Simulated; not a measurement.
A set of 12 reactions (ligand exchange), with CCSD(T)/CBS values in kJ/mol:

```csv
reaction,ΔE
`OCBCl` + H–F → `OCBF` + HCl,-40.8
`F[SiH2]NP` + `C[SiH2]O` → `C[SiH2]OP` + `N[SiH2]F`,-11.7
`C[S][Ge][S]C` + CH₃OH → `C[O][Ge][S]C` + CH₃SH,24.2
`[SH][Sn][Cl]` + `CNC` → `C[N](C)[Sn][Cl]` + H₂S,40.0
`CS[SiH](F)Cl` + H–F → `F[SiH](F)Cl` + CH₃SH,-83.2
`B[SiH2]C(O)F` + `O[CH2][GeH3]` → `BO[CH2][GeH3]` + `OC(F)[SiH3]`,-170.7
`CN[SiH2][SiH2]N` + CH₃SH → `CS[SiH2][SiH2]N` + CH₃NH₂,-22.1
`O[B-]1(O)OC(C(F)(F)F)=CC(C(F)(F)F)=[O+]1` + HCl → `O[B-]1(Cl)OC(C(F)(F)F)=CC(C(F)(F)F)=[O+]1` + H₂O,16.3
`B[SiH2]C(O)F` + `N[SiH2]F` → `B[SiH2]N[SiH2]F` + `OCF`,-73.1
`F[Si](F)(F)B(Cl)Cl` + `CCO` → `CCOB(Cl)Cl` + `F[SiH](F)F`,-166.6
`C=[N][SnH]([CH3])[OH]` + CH₃OH → `C[O][SnH]([CH3])[OH]` + `C=N`,-25.6
`CN[SiH2][SiH2]N` + NH₃ → `CN[SiH2]N` + `N[SiH3]`,-70.7
```

Gas-phase electronic energies from the program, PBE0-D4/def2-TZVP geometries. CBS: MP2 limit from def2 TZ/QZ plus the TZ coupled-cluster correction, frozen cores. This one scheme is used for every species. DFT in def2-TZVPP. B3LYP here is the variant with VWN-RPA as its local correlation; programs differ in this. Elements past krypton have def2 core potentials. For Ge, Sn outer-core shells are correlated without core-valence functions, which leaves a few kJ/mol of doubt a bond. Scalar relativity is left out up to krypton. Each species was taken in one conformer, which may not be the lowest.

Give the mean, mean absolute and largest difference (level minus CCSD(T)/CBS, kJ/mol) for: r2SCAN-D4, B3LYP-D4, ωB97M-V, B2PLYP, PBE, r2SCAN, B3LYP, HF/def2-TZVPP, MP2/def2-TZVPP, SCS-MP2/def2-TZVPP, SCS-MP2/def2-QZVPP, HF/CBS(def2), MP2/CBS(def2), CCSD/CBS(def2). (An estimate is asked.)

The program gave:
```
             level  mean  mean absolute  largest
         r2SCAN-D4   0.4            2.7      7.6
          B3LYP-D4   0.2            4.0     -7.7
           ωB97M-V  -1.0            3.6      8.6
            B2PLYP  -2.1            5.9    -11.6
               PBE   5.8            6.4     18.2
            r2SCAN   0.3            3.0      9.4
             B3LYP  -0.5            8.5    -16.0
     HF/def2-TZVPP  -4.5           15.4    -32.3
    MP2/def2-TZVPP  -2.3            4.1     -9.5
SCS-MP2/def2-TZVPP  -3.5            5.3     -9.7
SCS-MP2/def2-QZVPP  -3.3            3.9    -10.5
      HF/CBS(def2)  -5.6           16.3    -35.6
     MP2/CBS(def2)  -1.4            5.0     -7.7
    CCSD/CBS(def2)  -0.3            2.6     -5.3
```

The largest T1 diagnostic in the set is 0.017, for `C[N](C)[Sn][Cl]` (customary mark 0.02).

CCSD(T)/CBS is a level of theory with its own doubt, and the functionals carry their triple-zeta basis error, so these figures describe this set and don't rank the functionals.

Wall times of runs on species here (2 to 19 atoms): PBE0-D4/def2-TZVPP single point (40 runs), 0.15 to 47 s each on 2 to 11 threads, plus one NVIDIA H100 GPU for 6 of the runs; B97M-V/def2-TZVPP single point (33 runs), 0.45 to 86 s each on 2 to 11 threads, plus one NVIDIA H100 GPU for 3 of the runs; MP2/def2-QZVPP single point (29 runs), 4.3 to 66 s each on 2 to 11 threads, plus one NVIDIA H100 GPU for 7 of the runs; PBE0-D4/def2-TZVP vibrational analysis (30 runs), 0.8 s to 3.4 min each on 2 to 4 threads, plus one NVIDIA H100 GPU for one of the runs. They ran on various AMD EPYC, Arm Neoverse and Intel Xeon processors (where recorded). Some hosts and some GPUs were shared, and the program was a development build.
